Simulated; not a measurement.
Excited configurations of At I: one electron is placed in a higher orbital outside [Hg] 6p4. The ground configuration is [Hg] 6p5. All-electron calculation, Dirac Kohn-Sham, BLYP, spin-unpolarised, spherical densities, finite nucleus; open shells fill j = l - 1/2 first; Fermi nuclear charge, rms radius 5.5391 fm. Program: a radial shooting solver on a logarithmic mesh with Libxc functionals. Excitation = E - E(ground); binding = E(ion) - E, where the ion is the core of charge +1; n* = 1/sqrt(2 binding) in atomic units, and the quantum defect is n - n*.

outer orbital  excitation (eV)  binding (eV)     n*  eigenvalue (eV)  <r> (bohr)
6d3/2                    7.360         1.954  2.639           -0.531       7.558
7s1/2                    5.650         3.664  1.927           -1.915       5.964
7p1/2                    6.959         2.354  2.404           -1.113       7.986
7f5/2                    8.811         0.503  5.201           -0.308       44.37

The Delta-SCF ionisation energy is 9.313 eV (NIST Atomic Spectra Database: 9.318 eV, measured). Self-interaction in the functional shifts the binding energies and quantum defects, so they are the method's values and not measured ones. Spin polarisation and multiplet splitting are left out, so open shells lie too high by an amount that depends on their filling.

Beside tabulated values, note that spin-unpolarised runs miss the spin-polarisation part of the exchange energy of open shells.

Time and hardware: 6 timed runs behind this needed 0.17 to 0.29 s of wall time each (median 0.2 s), on one thread (processor not recorded).
